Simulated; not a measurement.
Task: All-electron atom: Cf XXII in [Xe] 4f14 5d9. All-electron calculation, scalar-relativistic Kohn-Sham, exchange-only LDA, spin-polarised, spherical densities, point nucleus; open shells are filled with parallel spins first (spin-orbit coupling, left out, can overturn this in heavy ions). Program: a radial shooting solver on a logarithmic mesh with Libxc functionals. Some entries of the table are withheld. Estimate them.

orbital  occ.  eigenvalue (hartree)  r(max) (bohr)  <r^2> (bohr^2)
1s up       1             -5005.642       0.007190       0.0002172
1s down     1             -5005.642       0.007190       0.0002172
2s up       1             -973.3943        0.04364        0.003219
2s down     1             -973.3836        0.04364        0.003219
2p up       3             -791.4160        0.03808        0.002993
2p down     3             -791.4063        0.03807        0.002993
3s up       1             -263.5557         0.1241         0.02065
3s down     1             -263.5495         0.1241         0.02065
3p up       3             -213.8377         0.1287         0.02279
3p down     3             -213.8313         0.1287         0.02279
3d up       5             -175.1668         0.1055         0.01908
3d down     5             -175.1580         0.1055         0.01908
4s up       1             -82.04946         0.2752         0.09371
4s down     1             -82.03855         0.2752         0.09371
4p up       3             -65.82195         0.2975          0.1114
4p down     3             -65.81098         0.2975          0.1114
4d up       5             -51.08634         0.2997          0.1202
4d down     5             -51.07369         0.2997          0.1201
4f up       7                   (1)         0.2562          0.1137
4f down     7                   (2)         0.2562          0.1136
5s up       1             -31.25797         0.5572          0.3700
5s down     1             -31.21453         0.5570          0.3697
5p up       3             -25.84020            (3)          0.4597
5p down     3             -25.79172            (4)          0.4596
5d up       5                   (5)         0.6779          0.5674
5d down     4                   (6)         0.6777          0.5675

Result: 
(1) 4f up eigenvalue (hartree): -36.03774
(2) 4f down eigenvalue (hartree): -36.02482
(3) 5p up r(max) (bohr): 0.6186
(4) 5p down r(max) (bohr): 0.6183
(5) 5d up eigenvalue (hartree): -20.49184
(6) 5d down eigenvalue (hartree): -20.44211

The run behind this needed 0.31 s of wall time on one thread (processor not recorded).
